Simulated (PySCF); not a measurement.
Someone meant to run B3LYP/STO-3G (PySCF) on C$_{7}$H$_{15}$, charge +1, singlet, geometry from GFN2-xTB (a state made from the parent by changing its charge).

Here is a job for PySCF.
```python
from pyscf import gto, scf, dft

mol = gto.Mole()
mol.atom = '''
C     2.93156522   -0.83185398    1.01251503
C     2.26884879   -0.23197949   -0.22489469
C     1.25953278    0.76974812    0.00572995
C     0.10591442    0.97337014   -0.80886193
C    -0.86202049    0.07167935    0.05920992
C    -2.28172790    0.22066413   -0.50761965
C    -3.22209799   -0.67730605    0.28378155
H     2.82655614   -0.92909703    1.09069127
H     3.26479907   -0.05936472    1.70019209
H     3.79191162   -1.42769989    0.72414742
H     1.95620691   -0.99491178   -0.94376323
H     3.04338467    0.36171671   -0.75153622
H     1.35630032    1.36849555    0.90753640
H    -0.28779027    1.98725508   -0.80767628
H     0.16535363    0.56456679   -1.81506205
H    -0.86628763    0.38496040    1.10352167
H    -0.55349450   -0.97140043    0.00011014
H    -2.60603454    1.25815471   -0.42992019
H    -2.28933410   -0.06544629   -1.55940417
H    -3.25016264   -0.39503852    1.33289034
H    -4.22584045   -0.57545062   -0.12235013
H    -2.93060553   -1.72162958    0.20846343
'''
mol.basis = 'sto-3g'
mol.charge = 1
mol.verbose = 4
mol.build()

mf = dft.RKS(mol)
mf.xc = 'b3lyp'
mf.kernel()
```

The log (banner, timings and long lists left out):

```
PySCF version 2.14.0

[INPUT] verbose = 4
[INPUT] num. atoms = 22
[INPUT] num. electrons = 56
[INPUT] charge = 1
[INPUT] spin (= nelec alpha-beta = 2S) = 0
[INPUT] symmetry False subgroup None
[INPUT] Mole.unit = angstrom
[INPUT] Symbol           X                Y                Z      unit          X                Y                Z       unit  Magmom
[...]
nuclear repulsion = 325.585753517466
number of shells = 36
number of NR pGTOs = 150
number of NR cGTOs = 50
basis = sto-3g
ecp = {}

******** <class 'pyscf.dft.rks.RKS'> ********
method = RKS
initial guess = minao
damping factor = 0
level_shift factor = 0
DIIS = <class 'pyscf.scf.diis.CDIIS'>
diis_start_cycle = 1
diis_space = 8
diis_damp = 0
SCF conv_tol = 1e-09
SCF conv_tol_grad = None
SCF max_cycles = 50
direct_scf = True
direct_scf_tol = 1e-13
XC library pyscf.dft.libxc version 7.1.2
    S. Lehtola, C. Steigemann, M. J. T. Oliveira, and M. A. L. Marques,  SoftwareX 7, 1–5 (2018)
XC functionals = b3lyp
    P. J. Stephens, F. J. Devlin, C. F. Chabalowski, and M. J. Frisch,  J. Phys. Chem. 98, 11623 (1994)
radial grids:
    Treutler-Ahlrichs [JCP 102, 346 (1995); DOI:10.1063/1.469408] (M4) radial grids

becke partition: Becke, JCP 88, 2547 (1988); DOI:10.1063/1.454033
pruning grids: <function nwchem_prune>
grids dens level: 3
symmetrized grids: False
atomic radii adjust function: <function treutler_atomic_radii_adjust>
small_rho_cutoff = 0
Set gradient conv threshold to 3.16228e-05
Initial guess from minao.
tot grids = 245952
init E= -264.784524766793
[...]
cycle= 1 E= -262.016006840597  delta_E= 2.77  |g|=  0.5  |ddm|= 5.62
[...]
cycle= 2 E= -261.880370962185  delta_E= 0.136  |g|= 0.781  |ddm|= 1.81
[...]
cycle= 3 E= -262.096594518699  delta_E= -0.216  |g|= 0.141  |ddm|=  1.3
[...]
cycle= 4 E= -262.103408465948  delta_E= -0.00681  |g|= 0.0305  |ddm|= 0.236
[...]
cycle= 5 E= -262.103683359117  delta_E= -0.000275  |g|= 0.00976  |ddm|= 0.0503
[...]
cycle= 6 E= -262.103714751414  delta_E= -3.14e-05  |g|= 0.00145  |ddm|= 0.0151
[...]
cycle= 7 E= -262.103715429954  delta_E= -6.79e-07  |g|= 0.000474  |ddm|= 0.00258
[...]
cycle= 8 E= -262.103715504995  delta_E= -7.5e-08  |g|= 7.27e-05  |ddm|= 0.000717
[...]
cycle= 9 E= -262.103715506946  delta_E= -1.95e-09  |g|= 1.54e-05  |ddm|= 0.000127
[...]
cycle= 10 E= -262.10371550702  delta_E= -7.47e-11  |g|= 4e-06  |ddm|= 2.63e-05
[...]
Extra cycle  E= -262.103715507025  delta_E= -5.23e-12  |g|= 3.41e-06  |ddm|= 1.03e-05
converged SCF energy = -262.103715507025
```

What went wrong, and how is it mended?

Atom 8 was placed far too close to atom 1. The run ends without an error, but with the wrong result: -262.10372 Eh against -272.22559 Eh for the correct input (10.12 Eh). Signs: nuclear repulsion 325.59 Eh in place of 308.05 Eh. Mend: move it back to a bonding distance.
```diff
-H     2.82655614   -0.92909703    1.09069127
+    H     2.23150466   -1.48014098    1.53368996
```
